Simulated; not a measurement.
A geometry optimisation was started from the structure below. F3H5Si3 (intended: SMILES F[SiH](F)[Si@H](F)[SiH3]), H10 moved onto Si2.

```xyz
11

F      1.9328    -0.8907     1.1504
Si     1.4018    -0.7533    -0.4441
F      0.9373    -2.2704    -1.0145
Si    -0.3443     0.6349    -0.5259
F      0.1151     2.1518     0.0493
Si    -1.9841    -0.1808     0.7502
H      2.4885    -0.2239    -1.2811
H     -0.8136     0.7545    -1.9141
H     -3.1392     0.7277     0.7038
H      0.9114     0.3529     0.3907
H     -1.5059    -0.3027     2.1353
```
Charge 0, spin multiplicity 1.

Problem. Does this structure survive relaxation with PBE0/def2-TZVP, restricted, and what comes out?

Solution. After 38 energy evaluations the energy has fallen by 124.1 kcal/mol and it rearranges, SMILES F[SiH2][SiH2][SiH](F)F. Against the start: No longer counted as bonds: Si2–Si4 (2.23 → 3.83 Å), Si2–H10 (1.47 → 4.22 Å). Newly counted as bonds: Si2–Si6 (3.64 → 2.34 Å). The end point (C1): minimum.

Final geometry:
```xyz
11

F      2.0889    -1.3986     0.5024
Si     0.6867    -1.8117    -0.1339
F      0.2670    -3.1989     0.5246
Si    -0.0360     1.9500    -0.1793
F     -1.1765     3.0646    -0.0002
Si    -0.8997    -0.1610     0.3685
H      0.9131    -2.0579    -1.5765
H      0.4139     1.9835    -1.5946
H     -2.1200    -0.4424    -0.4372
H      1.0979     2.3052     0.7097
H     -1.2357    -0.2328     1.8163
```

The intended structure (SMILES F[SiH](F)[Si@H](F)[SiH3]) lies 2.41 kcal/mol higher at this level. Bonds are judged by distance (1.2 times the sum of covalent radii, 1.32 for bridging hydrogen, 1.5 where pieces are held stiffly; atoms across a flat four-ring of two O, N, S or halogen bridges, and doubly bridged s-block atoms, are not joined).
